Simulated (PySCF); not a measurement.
The PySCF input:
```python
from pyscf import gto, scf, dft

mol = gto.Mole()
mol.atom = '''
    C     1.76129361    0.82185840    0.32423016
    O     0.67998219    0.05855705    0.80453327
    C    -0.06833486   -0.52857028   -0.21243466
    C    -1.50877325   -0.80711472    0.06400562
    C    -1.13279720    0.27043973   -0.91201066
    H     2.27207831    1.21941043    1.19879163
    H     1.41864620    1.64858318   -0.30866296
    H     2.45674209    0.20112289   -0.25420304
    H     0.49664646   -1.24616647   -0.80796124
    H    -1.88690851   -0.49908814    1.02542287
    H    -1.93335041   -1.72619140   -0.30840287
    H    -1.29685358    0.10099674   -1.96501777
    H    -1.27518792    1.29319778   -0.59897566
'''
mol.basis = 'pcseg-0'
mol.verbose = 4
mol.max_memory = 1800
mol.build()

mf = dft.RKS(mol)
mf.xc = 'b3lyp'
mf = mf.density_fit(auxbasis='def2-universal-jkfit')
mf.kernel()
```

Q: Predict the nuclear repulsion energy from DF-B3LYP/pcseg-0 run with PySCF.

A: 183.6942 Eh

Q: What is the computed total energy (DF-B3LYP/pcseg-0)?

A: -231.783099 Ha

Q: Predict the Mulliken (on the basis functions themselves) charges in atom order from DF-B3LYP/pcseg-0.

A: C1 -0.21, O2 -0.65, C3 0.03, C4 -0.40, C5 -0.42, H6 0.21, H7 0.18, H8 0.18, H9 0.20, H10 0.23, H11 0.22, H12 0.21, H13 0.22

Q: Give the HOMO-LUMO gap at the level DF-B3LYP/pcseg-0.

A: 8.73 eV

Q: What HOMO energy does DF-B3LYP/pcseg-0 give?

A: -6.76 eV

Q: Predict the dipole moment from DF-B3LYP/pcseg-0.

A: 1.57 D
